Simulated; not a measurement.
Results of a calculation; reference values are marked as such.
Pt3+, 75 electrons, occupied as [Xe] 4f14 5d6.5 6d0.5 (fractional occupations, a model configuration). Level of theory: Dirac Kohn-Sham, OLYP, spin-unpolarised, spherical densities, finite nucleus; open shells are shared between the two j in proportion to 2j + 1; Fermi nuclear charge, rms radius 5.427 fm (a radial shooting solver on a logarithmic mesh with Libxc functionals).

Unscreened Slater integrals over Kohn-Sham orbitals (hartree). Large and small components are both included.

\begin{tabular}{lr}
integral & value \\ \hline
F0(6d5/2,6d5/2) & 0.21987 \\
F2(6d5/2,6d5/2) & 0.11946 \\
F4(6d5/2,6d5/2) & 0.081442 \\
F0(6d5/2,6d3/2) & 0.22179 \\
F2(6d5/2,6d3/2) & 0.12054 \\
G2(6d5/2,6d3/2) & 0.12042 \\
G4(6d5/2,6d3/2) & 0.082091 \\
F0(6d5/2,5d5/2) & 0.27940 \\
F2(6d5/2,5d5/2) & 0.066687 \\
F4(6d5/2,5d5/2) & 0.030292 \\
G0(6d5/2,5d5/2) & 0.016091 \\
G2(6d5/2,5d5/2) & 0.020680 \\
G4(6d5/2,5d5/2) & 0.017046 \\
F0(6d5/2,5d3/2) & 0.28029 \\
F2(6d5/2,5d3/2) & 0.065104 \\
G2(6d5/2,5d3/2) & 0.020744 \\
G4(6d5/2,5d3/2) & 0.016937 \\
F0(6d3/2,6d3/2) & 0.22379 \\
F2(6d3/2,6d3/2) & 0.12177 \\
F0(6d3/2,5d5/2) & 0.28347 \\
F2(6d3/2,5d5/2) & 0.068561 \\
G2(6d3/2,5d5/2) & 0.020523 \\
G4(6d3/2,5d5/2) & 0.017051 \\
F0(6d3/2,5d3/2) & 0.28436 \\
F2(6d3/2,5d3/2) & 0.066878 \\
G0(6d3/2,5d3/2) & 0.015954 \\
G2(6d3/2,5d3/2) & 0.020458 \\
F0(5d5/2,5d5/2) & 0.61396 \\
F2(5d5/2,5d5/2) & 0.32253 \\
F4(5d5/2,5d5/2) & 0.21501 \\
F0(5d5/2,5d3/2) & 0.62262 \\
F2(5d5/2,5d3/2) & 0.32686 \\
G2(5d5/2,5d3/2) & 0.32645 \\
G4(5d5/2,5d3/2) & 0.21770 \\
F0(5d3/2,5d3/2) & 0.63174 \\
F2(5d3/2,5d3/2) & 0.33187 \\
\end{tabular}

Time and hardware: the run behind this took 0.24 s of wall time on one thread (processor not recorded).
